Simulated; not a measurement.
Kinetic energies: the exact non-interacting value of the Kohn-Sham orbitals and orbital-free approximations, as 100 (|E| - |E exact|)/|E exact|, negative where the magnitude is too small. Species: Ne [Ne]; Ra2+ [Rn]; P [Ne] 3s2 3p3. All-electron calculation, non-relativistic Kohn-Sham, PBE, spin-polarised, spherical densities, point nucleus. Program: a radial shooting solver on a logarithmic mesh with Libxc functionals. Every spin shell is full or empty, so the densities are truly spherical. Functionals are evaluated on that one density, not self-consistently.

functional            Ne     Ra2+        P
exact (hartree)  128.563  23092.8  340.654
Thomas-Fermi       -8.55    -4.46    -7.37
von Weizsacker    -29.74   -65.72   -38.08
TF + vW           +61.71   +29.82   +54.55
TF + vW/5          +5.50    +2.40    +5.02
LC94               -0.17    +0.04    +0.19
Perdew 92          -0.73    -0.64    -0.48
Thakkar            -0.21    -0.79    0.00
LKT               +36.57   +15.36   +31.39
DePristo-Kress     -0.41    -0.18    +0.08
Ernzerhof          +0.16    -0.45    +0.16

Time and hardware: 3 timed runs behind this needed 0.16 to 0.45 s of wall time each, on one thread (processor not recorded).
